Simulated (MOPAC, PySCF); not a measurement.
C8H12O, SMILES `O=C[C@H]1[C@H]2CC[C@@H]1CC2` (O–C–C–C torsion 1°), neutral singlet in the gas phase. 

Cartesian coordinates (Å):
SMILES: C1[C@H]2CC[C@@H](C1)[C@H]2C=O
```xyz
21

O     -2.6812     1.1454     0.5757
C     -1.8475     1.3966    -0.2534
C     -0.3871     1.0629    -0.1550
C      0.0922     0.3224     1.1024
C     -0.5972    -1.0481     0.9625
C     -0.6216    -1.2812    -0.5735
C      0.0971    -0.0404    -1.1293
C      1.5863    -0.1252    -0.7530
C      1.5851     0.1443     0.7797
H     -2.1349     1.9282    -1.1988
H      0.1653     2.0028    -0.3359
H     -0.1111     0.8259     2.0564
H     -1.6128    -1.0124     1.3745
H     -0.0408    -1.8293     1.5005
H     -1.6543    -1.3382    -0.9491
H     -0.1164    -2.2088    -0.8789
H     -0.0841     0.1465    -2.1973
H      2.0106    -1.1053    -1.0155
H      2.1702     0.6352    -1.2920
H      2.1512     1.0560     1.0215
H      2.0309    -0.6774     1.3585
```
Charge 0, multiplicity 1.

All levels are single points at this geometry (CAM-B3LYP-D3(BJ)/def2-SVP); Pople sets use spherical d functions. Orbital energies aren't observables, and empty levels follow the basis.

PBE-D3(BJ)/def2-TZVP in PySCF gives HOMO (eV) = -5.71.

### Question
Estimate the HOMO (eV) from each of these levels: CAM-B3LYP-D3(BJ)/def2-TZVP in PySCF; B3LYP/6-311+G** in PySCF; B3LYP/6-31G* in PySCF; HF/STO-3G in PySCF; PM6 in MOPAC.

### Answer

```csv
level,HOMO (eV)
CAM-B3LYP-D3(BJ)/def2-TZVP in PySCF,-8.75
B3LYP/6-311+G** in PySCF,-7.11
B3LYP/6-31G* in PySCF,-6.75
HF/STO-3G in PySCF,-8.81
PM6 in MOPAC,-9.87
```
